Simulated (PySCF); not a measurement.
Geometries of 3 isomers of C6H4F2, from PySCF 2.14.0, PBE0-D3(BJ)/def2-SVP geometry optimisation, gas phase. One conformer each, no zero-point energy, no frequencies.

Question: Which isomer lies lowest at this level?
A.
```xyz
12
angstrom
C      3.423   -0.244    0.363
C      2.290    0.083    0.073
C      0.990    0.501   -0.288
C     -0.140   -0.132    0.081
F     -0.104   -1.224    0.831
C     -1.486    0.288   -0.285
C     -2.612   -0.330    0.076
F     -1.507    1.386   -1.041
H      4.420   -0.546    0.626
H      0.875    1.394   -0.907
H     -2.559   -1.224    0.694
H     -3.581    0.055   -0.245
```
B.
```xyz
12
angstrom
F     -2.705   -0.332   -0.252
C     -1.389   -0.173   -0.123
C     -0.571   -1.295   -0.054
C      0.805   -1.127    0.079
C      1.330    0.159    0.139
F      2.646    0.319    0.268
C      0.513    1.281    0.070
C     -0.864    1.113   -0.063
H     -1.021   -2.288   -0.104
H      1.478   -1.984    0.136
H      0.962    2.274    0.120
H     -1.537    1.970   -0.120
```
C.
```xyz
12
angstrom
F      1.151    2.123    0.285
C      0.535    0.957    0.132
C     -0.846    0.892    0.024
C     -1.467   -0.347   -0.139
C     -0.703   -1.511   -0.192
C      0.686   -1.443   -0.082
C      1.300   -0.210    0.079
F      2.620   -0.119    0.182
H     -1.417    1.822    0.068
H     -2.554   -0.397   -0.224
H     -1.187   -2.482   -0.319
H      1.312   -2.336   -0.120
```

Answer: B. That is `FC1=CC=C(F)C=C1`, 3.3 kcal/mol below the next.

| SMILES | atoms numbered as above | E (Eh) | relative (kcal/mol) | relative (kJ/mol) | dipole (D) |
| --- | --- | --- | --- | --- | --- |
| Fc1ccc(F)cc1 | [F:1][c:2]1[cH:3][cH:4][c:5]([F:6])[cH:7][cH:8]1 | -429.95212 | 0.0 | 0.0 | 0.00 |
| Fc1ccccc1F | [F:1][c:2]1[cH:3][cH:4][cH:5][cH:6][c:7]1[F:8] | -429.94691 | 3.3 | 13.7 | 2.28 |
| C#C/C=C(\F)C(=C)F | [CH:1]#[C:2]/[CH:3]=[C:4](\[F:5])[C:6](=[CH2:7])[F:8] | -429.83133 | 75.8 | 317.1 | 0.45 |

As drawn, the lowest has an aromatic ring, which the highest lacks; the highest has a C≡C bond and a C=C bond outside aromatic rings, which the lowest lacks.

Time and hardware: 3 timed runs behind this (PBE0-D3(BJ)/def2-SVP geometry optimisation; inputs of 12 atoms) took 24 to 42 s of wall time each, on one thread of Arm Neoverse V2 (where recorded). Some hosts were shared, so the times are rough.
